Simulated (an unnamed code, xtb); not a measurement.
One start relaxed at several levels (xtb for GFN2-xTB, else the unnamed code in def2-TZVPD; correlated levels with the program's default frozen cores; the unnamed code runs restricted): [GaH2F2]−, start shape: tetrahedral.

```xyz
5

Ga     0.0082     0.0597    -0.0094
H      0.4890     1.0787     1.0632
H     -0.2294     0.7990    -1.3572
F     -1.5450    -0.7128     0.5409
F      1.2772    -1.2248    -0.2375
```
Charge -1, spin multiplicity 1.

MP2 started from a stationary point reached with PBE0/def2-TZVPD. Bonds are judged by distance (1.2 times the sum of covalent radii, 1.32 for bridging hydrogen, 1.5 where pieces are held stiffly; atoms across a flat four-ring of two O, N, S or halogen bridges, and doubly bridged s-block atoms, are not joined).

```json
[
 {"level": "GFN2-xTB", "first stationary point": "minimum", "lowering from it (kcal/mol)": "0.0", "final structure": "same bonds, tetrahedral", "point group": "C2v", "F–Ga bonds (Å)": "1.794", "Ga–H bonds (Å)": "1.555", "lowest mode (cm⁻¹)": "146", "rough cost (core-s, shared machine)": "-"},
 {"level": "PBE", "first stationary point": "minimum", "lowering from it (kcal/mol)": "0.0", "final structure": "same bonds, tetrahedral", "point group": "C2v", "F–Ga bonds (Å)": "1.858", "Ga–H bonds (Å)": "1.611", "lowest mode (cm⁻¹)": "184", "rough cost (core-s, shared machine)": "60"},
 {"level": "PBE0", "first stationary point": "minimum", "lowering from it (kcal/mol)": "0.0", "final structure": "same bonds, tetrahedral", "point group": "C2v", "F–Ga bonds (Å)": "1.831", "Ga–H bonds (Å)": "1.604", "lowest mode (cm⁻¹)": "196", "rough cost (core-s, shared machine)": "70"},
 {"level": "MP2", "first stationary point": "minimum", "lowering from it (kcal/mol)": "0.0", "final structure": "same bonds, tetrahedral", "point group": "C2v", "F–Ga bonds (Å)": "1.834", "Ga–H bonds (Å)": "1.595", "lowest mode (cm⁻¹)": "201", "rough cost (core-s, shared machine)": "200 (from a pre-relaxed start)"}
]
```
